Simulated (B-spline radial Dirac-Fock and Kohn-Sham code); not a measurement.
Auger decay of the 3p3/2 hole in Bh⁴⁺

System: bohrium as Bh⁴⁺, [Rn] 5f14 6d3 (predicted ground configuration).

The run's input, task.json:

```json
{"items": [{
  "Z": 107,
  "q": 4,
  "cfg": [[1, 0, 2], [2, 0, 2], [2, 1, 6], [3, 0, 2], [3, 1, 6], [3, 2, 10], [4, 0, 2], [4, 1, 6], [4, 2, 10], [4, 3, 14], [5, 0, 2], [5, 1, 6], [5, 2, 10], [5, 3, 14], [6, 0, 2], [6, 1, 6], [6, 2, 3]],
  "A": 270,
  "rrms": 5.9733,
  "do": ["binding", "quiet", "decay"],
  "holes": ["K", "L1", "L2", "L3", "M1", "M2", "M3", "M4", "M5", "N1", "N2", "N3", "N4", "N5", "N6", "N7"]
}]}
```

Command: `python xray_run.py task.json out`

Method: one-electron (LDA, Dirac) transition rates at Dirac-Fock energies. Computed with a radial finite-basis atomic code. Kinetic energies are configuration averages from the vacuum level; the two-hole energies are estimated from single-hole states.

| transition | kinetic energy (eV) | width (meV) | share (%) |
| --- | --- | --- | --- |
| M3-M5N6 | 155.2 | 3370 | 24.7 |
| M3-M5N7 | 185.4 | 4000 | 29.3 |
| M3-M5O1 | 375.8 | 393 | 2.9 |
| M3-M5O2 | 476.4 | 451 | 3.3 |
| M3-M5O3 | 632.3 | 357 | 2.6 |
| M3-M5O6 | 979.7 | 282 | 2.1 |
| M3-M5O7 | 984.4 | 318 | 2.3 |
| M3-N3N5 | 3396.5 | 300 | 2.2 |
| M3-N3N7 | 3887.8 | 271 | 2.0 |
| M3-N6N7 | 4803.6 | 294 | 2.2 |

Coster-Kronig rates are the weakest part of this model and often come out 1.5 to 2.5 times too large. The listed channels hold 74 % of the non-radiative rate. Summed by principal shells, of 13.6 eV in all: MMN 54.1 %, MMO 18.6 %, MNN 18.1 %, MNO 5.9 %, MMP 2.2 %, MNP 0.5 %.
